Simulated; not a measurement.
The numbers below are computed, except where a source is named.
Species: Md+. Configuration: [Xe] 4f14 5d10 5f13 6s1 6p6 7s1 6f1 (not the ground configuration). Code: a radial shooting solver on a logarithmic mesh with Libxc functionals. Model: scalar-relativistic Kohn-Sham, PBEsol, spin-polarised, spherical densities, point nucleus; open shells are filled with parallel spins first (spin-orbit coupling, left out, can overturn this in heavy ions).

Local quantities along the radius. ELF = 1/(1 + alpha^2) is the electron localisation function; alpha = (tau - tau_W)/tau_unif compares the Pauli kinetic energy density with that of the uniform gas (summed over spins); -r V(r) is the screened charge that the Kohn-Sham potential of spin up presents (atomic units); s = |grad rho|/(2 (3 pi^2)^(1/3) rho^(4/3)) is the reduced gradient; 4 pi r^2 rho is in e/bohr. tau is taken from the large components.

| r (bohr) | ELF | alpha | -r V(r) | s | 4 pi r^2 rho |
|---|---|---|---|---|---|
| 0.0004963 | 1.000 | 0.01321 | 100.7 | 1.414 | 16.19 |
| 0.0007001 | 1.000 | 0.01554 | 100.5 | 1.158 | 24.68 |
| 0.0009876 | 1.000 | 0.01892 | 100.3 | 0.9712 | 36.97 |
| 0.001393 | 0.999 | 0.02409 | 99.96 | 0.8391 | 54.02 |
| 0.001965 | 0.999 | 0.03262 | 99.51 | 0.7519 | 76.22 |
| 0.002772 | 0.998 | 0.04801 | 98.90 | 0.7035 | 102.4 |
| 0.00391 | 0.994 | 0.07890 | 98.05 | 0.6905 | 128.5 |
| 0.005559 | 0.977 | 0.1518 | 96.87 | 0.7118 | 147.4 |
| 0.007842 | 0.898 | 0.3370 | 95.33 | 0.7542 | 150.1 |
| 0.01106 | 0.608 | 0.8021 | 93.28 | 0.7529 | 138.0 |
| 0.0156 | 0.342 | 1.389 | 90.59 | 0.5586 | 130.7 |
| 0.02201 | 0.465 | 1.073 | 87.15 | 0.3077 | 154.4 |
| 0.03105 | 0.724 | 0.6178 | 82.79 | 0.3182 | 196.5 |
| 0.04379 | 0.673 | 0.6976 | 77.35 | 0.4528 | 196.0 |
| 0.06177 | 0.361 | 1.331 | 70.77 | 0.3873 | 162.7 |
| 0.08714 | 0.558 | 0.8906 | 63.12 | 0.1989 | 186.7 |
| 0.1229 | 0.667 | 0.7067 | 54.48 | 0.3770 | 186.9 |
| 0.1734 | 0.323 | 1.449 | 45.15 | 0.3153 | 130.5 |
| 0.2446 | 0.659 | 0.7199 | 35.74 | 0.2048 | 149.9 |
| 0.3477 | 0.553 | 0.8999 | 26.77 | 0.5138 | 98.49 |
| 0.4905 | 0.356 | 1.345 | 19.17 | 0.2807 | 53.89 |
| 0.6919 | 0.641 | 0.7486 | 12.75 | 0.3533 | 49.26 |
| 0.976 | 0.443 | 1.121 | 7.940 | 0.5057 | 27.19 |
| 1.377 | 0.463 | 1.077 | 4.982 | 0.6088 | 13.49 |
| 1.942 | 0.346 | 1.375 | 3.357 | 1.039 | 4.772 |
| 2.739 | 0.159 | 2.296 | 2.542 | 1.550 | 1.147 |
| 3.864 | 0.122 | 2.686 | 2.098 | 1.904 | 0.3242 |
| 5.451 | 0.011 | 9.287 | 1.753 | 0.9971 | 0.1434 |
| 7.689 | 0.023 | 6.527 | 1.790 | 0.8387 | 0.1513 |
| 10.85 | 0.014 | 8.503 | 1.549 | 2.595 | 0.07061 |
| 15.3 | 0.001 | 28.82 | 1.372 | 7.961 | 0.008021 |
| 21.58 | 0.000 | 321.9 | 1.142 | 42.50 | 0.0001523 |

On this mesh the ELF has minima near r = 0.016, 0.062, 0.17, 0.41 bohr, which separate the shells, and maxima near 0.037 (0.75), 0.10 (0.69), 0.29 (0.71), 0.69 (0.64), 1.4 (0.46), 3.3 (0.19).

Self-consistent cycle (total energy in hartree, residual of the potential): 1: -35631.61357, 2e+01; 2: -35643.71302, 9e+00; 3: -35643.68738, 2e+00; 4: -35642.86983, 2e-01; 5: -35642.86971, 4e-01; 6: -35642.89617, 4e-02; 7: -35642.89800, 7e-03; 8: -35642.89800, 6e-04; 9: -35642.89802, 3e-04; 10: -35642.89802, 1e-04; 11: -35642.89802, 8e-05; 12: -35642.89802, 3e-05; 13: -35642.89802, 4e-07; 14: -35642.89802, 4e-08; 15: -35642.89802, 2e-08.

Timing: the run behind this needed 0.63 s (wall time) on one thread (processor not recorded).
